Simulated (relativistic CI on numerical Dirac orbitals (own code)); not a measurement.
**Pu¹⁷⁺: q coefficients**

Method of calculation: Dirac-Coulomb-Breit CI, separate exchange-only KLI orbitals for each configuration, derivatives by finite differences, unscaled Slater integrals, QED left out (own radial code, finite nucleus).

Configurations in the expansion (outside the closed core [Kr] 4d10 4f14): 5s²5p⁶5d⁹, 5s²5p⁶5d⁸5f, 5s²5p⁵5d¹⁰, 5s²5p⁶5d⁸6s, 5s²5p⁶5d⁸6p, 5s²5p⁶5d⁷6s², 5s5p⁶5d¹⁰, 5s²5p⁵5d⁹5f. Levels of other configurations are missing.

With x = (α/α₀)² − 1 an excitation energy changes as ω = ω₀ + qx; K = 2q/ω₀ is the relative enhancement. Terms are leading LS components, so labels can repeat.

Lowest level 5s²5p⁶5d⁹ ²D5/2.

```tsv
Level	ω₀ (cm⁻¹)	q (cm⁻¹)	K
5s²5p⁶5d⁹ ²D3/2	85865	85830	2
5s²5p⁶5d⁸6s ⁴F9/2	758326	-404700	-1.07
5s²5p⁶5d⁸6s ²F7/2	771168	-396900	-1.03
5s²5p⁶5d⁸6s ²D5/2	778608	-404200	-1.04
5s²5p⁶5d⁸6s ²D3/2	784028	-399700	-1.02
5s²5p⁶5d⁸6s ⁴P1/2	815430	-397300	-0.974
5s²5p⁶5d⁸6s ⁴F7/2	843997	-319200	-0.756
5s²5p⁶5d⁸6s ⁴F5/2	845127	-318100	-0.753
5s²5p⁶5d⁸6s ⁴P3/2	860963	-319400	-0.742
5s²5p⁶5d⁸6s ⁴P5/2	862625	-316300	-0.733
5s²5p⁶5d⁸6s ²P3/2	871843	-314500	-0.722
5s²5p⁶5d⁸6s ²G9/2	873903	-320500	-0.733
5s²5p⁶5d⁸6s ²G7/2	876331	-317300	-0.724
5s²5p⁶5d⁸6s ²P1/2	877707	-314700	-0.717
5s²5p⁵5d¹⁰ ²P°3/2	906802	75520	0.167
5s²5p⁶5d⁸5f ⁴F°5/2	928179	-15740	-0.0339
5s²5p⁶5d⁸5f ⁴F°7/2	931832	-13700	-0.0294
5s²5p⁶5d⁸5f ⁴D°3/2	937628	-4060	-0.00866
5s²5p⁶5d⁸6s ⁴F3/2	938106	-236600	-0.505
5s²5p⁶5d⁸6s ²F5/2	942797	-231800	-0.492
5s²5p⁶5d⁸5f ⁴F°9/2	942882	-14260	-0.0302
5s²5p⁶5d⁸5f ²F°5/2	946041	-11420	-0.0241
5s²5p⁶5d⁸5f ⁴I°13/2	947412	-15360	-0.0324
```

At this charge energies of transitions that change n are usually good to better than 1 %, and those within a shell (Δn = 0) to a few per cent. Terms inside the open d or f shell come out too wide with unscaled integrals, by 10 to 20 % near the neutral atom and by less at high charge.
